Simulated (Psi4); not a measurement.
C2H7Al, charge +1, doublet, at a GFN2-xTB geometry (such geometries of metal compounds can be far from the true shape) (a state made from the parent by changing its charge; the spin is typed, not shown lowest), with bond 4-2 at 1.25 times its length.

Input for Psi4:
```
memory 2 GB

molecule mol {
1 2
  Al    0.212454   -0.058624   -0.178344
  C    -0.477015   -1.822075    0.479365
  H     0.142714   -2.580972   -0.028122
  H    -1.794939   -2.011110    0.147827
  H    -0.363442   -1.924192    1.566413
  C     0.054228    1.938774   -0.124172
  H     0.871299    2.309986   -0.766121
  H     0.178313    2.333339    0.892581
  H    -0.909010    2.279887   -0.525191
  H     1.386300   -0.382826   -1.166386
}

set basis 6-31g
set reference uhf
set stability_analysis check
set scf_type pk

energy('scf')
print_variables()
```

**Question.** Give the number of basis functions at the level HF/6-31G run with Psi4.

**Answer.** 45

**Question.** What total energy does HF/6-31G give?

**Answer.** -321.2791 Eh

**Question.** Estimate the <S^2> that HF/6-31G returns for this input.

**Answer.** 0.778

**Question.** What nuclear repulsion energy does HF/6-31G give?

**Answer.** 93.2803 Eh

The energy and <S^2> belong to the state on which the SCF converged, which isn't the lowest: the stability check finds a negative eigenvalue (-0.0054), so this UHF solution is unstable and a lower one exists.
